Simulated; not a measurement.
Reactions of C₄H₁₂GaGeN (`C[C]([GeH3])=[N][Ga]([CH3])[CH3]`).

Program: an electronic-structure code. Geometries: PBE0-D4/def2-TZVP. ΔE: electronic, gas phase. CCSD(T)/CBS adds triple-zeta CCSD(T) − MP2 to the extrapolated MP2 energy (def2 sets, frozen cores). This one scheme is used for every species, atoms too. Double bonds are as drawn, so ΔE can hold a change between cis and trans. Open shells (•) are unrestricted, without spin–orbit coupling. Spin–orbit coupling would lower the free atoms: a little for C; clearly for Ga, Ge. Bonds to Ga, Ge, Se are less sure, by a few kJ/mol each and by 10 to 20 or more in all where they break to atoms, as the def2 sets lack core-valence functions. Scalar relativity is left out up to krypton. One conformer a species, not always the lowest.

(1) Order these by ΔE at CCSD(T)/CBS, lowest first. (Best estimate.)
A. `C/[C]([GeH3])=[N]\[Ga]([CH3])[CH3]` + H–F → `[CH3][Ga]([CH3])[F]` + `C[C](=N)[GeH3]`
B. `C/[C]([GeH3])=[N]\[Ga]([CH3])[CH3]` + `O[SiH3]` → `[CH3][Ga]([CH3])[O][SiH3]` + `C[C](=N)[GeH3]`
C. `C/[C]([GeH3])=[N]\[Ga]([CH3])[CH3]` + H₂ → `[CH3][GaH][CH3]` + `C[C](=N)[GeH3]`
D. `C/[C]([GeH3])=[N]\[Ga]([CH3])[CH3]` + `CN(C)N` → `CN(C)[NH][Ga]([CH3])[CH3]` + `C[C](=N)[GeH3]`
E. `C/[C]([GeH3])=[N]\[Ga]([CH3])[CH3]` + H₂Se → `[CH3][Ga]([CH3])[SeH]` + `C[C](=N)[GeH3]`
F. `C/[C]([GeH3])=[N]\[Ga]([CH3])[CH3]` → 4 C• + Ga• + Ge• + 12 H• + N•
G. `C/[C]([GeH3])=[N]\[Ga]([CH3])[CH3]` + H₂O → `[CH3][Ga]([CH3])[OH]` + `C[C](=N)[GeH3]`

Largest T1 diagnostic: 0.014, for `C/[C]([GeH3])=[N]\[Ga]([CH3])[CH3]`.

Answers

(1) E (-20.8 kcal/mol), A (-17.0 kcal/mol), B (-14.5 kcal/mol), G (-8.9 kcal/mol), D (-5.3 kcal/mol), C (+5.2 kcal/mol), F (+1620.2 kcal/mol).

Wall times of runs on species here (2 to 20 atoms): PBE0-D4/def2-TZVP relaxation (14 runs), 0.15 s to 2 min each on 2 to 4 threads, plus one NVIDIA H100 GPU for 4 of the runs; PBE0-D4/def2-TZVP vibrational analysis (10 runs), 0.15 s to 3.7 min each on 2 to 4 threads, plus one NVIDIA H100 GPU for one of the runs. They ran on various AMD EPYC and Arm Neoverse processors (where recorded). Some hosts and some GPUs were shared with other jobs. The program was a development build.
